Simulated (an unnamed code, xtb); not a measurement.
**Isomers of C3H10BOP in order of energy**

4 gas-phase structures of C3H10BOP, from a drawn sample of its isomers (lower ones may exist). Each was relaxed with GFN2-xTB; where two conformers were screened, the lower at r2SCAN-D4/def2-SVP is listed:

A. `CC(C)OBP`, a singlet
B. `[PH3+][BH2-]OC1CC1`, a singlet
C. `CCOB(C)P`, a singlet
D. `CCB(P)OC`, a singlet

Question: Estimate their order in r2SCAN-D4/def2-SVP energy at these geometries, lowest first.

Answer: Calculated order at r2SCAN-D4/def2-SVP: C (0.000), D (0.290), A (0.365), B (2.760) eV.

Energies above the lowest of each column, in eV; the last columns are at B3LYP-D3(BJ)/def2-SVP geometries and were run for some of them only (a dash: not run or not comparable):

```json
{"structure": "C", "GFN2-xTB": "0.264", "HF/STO-3G": "0.000", "r2SCAN-D4/def2-SVP": "0.000", "B3LYP-D3(BJ)/def2-SVP": "0.000", "CCSD(T)/def2-SVP + ΔMP2/def2-TZVPP": "0.000"}
{"structure": "D", "GFN2-xTB": "0.468", "HF/STO-3G": "0.214", "r2SCAN-D4/def2-SVP": "0.290", "B3LYP-D3(BJ)/def2-SVP": "0.250", "CCSD(T)/def2-SVP + ΔMP2/def2-TZVPP": "0.240"}
{"structure": "A", "GFN2-xTB": "0.000", "HF/STO-3G": "0.187", "r2SCAN-D4/def2-SVP": "0.365", "B3LYP-D3(BJ)/def2-SVP": "0.329", "CCSD(T)/def2-SVP + ΔMP2/def2-TZVPP": "0.302"}
{"structure": "B", "GFN2-xTB": "1.270", "HF/STO-3G": "3.555", "r2SCAN-D4/def2-SVP": "2.760", "B3LYP-D3(BJ)/def2-SVP": "–", "CCSD(T)/def2-SVP + ΔMP2/def2-TZVPP": "–"}
```

CCSD(T)/def2-SVP + ΔMP2/def2-TZVPP puts C lowest of those it was run on; GFN2-xTB picks A. Some further structures that were screened fall inside this span and aren't listed. Flexible structures stand in one conformer each, not always the lowest. Frequencies (GFN2-xTB) were run for A, C, D alone. ΔMP2 is the change of the MP2 energy from the smaller to the larger basis.

Over these structures GFN2-xTB departs from r2SCAN-D4/def2-SVP by 0.574 eV on average once a common shift is removed. The r2SCAN-D4/def2-SVP energy: about 1.8 s on a shared host (unnamed code).

Hardware used for the timed runs behind this: 4 threads of Arm Neoverse V1. The machines were shared with other jobs. The unnamed code was a development build.
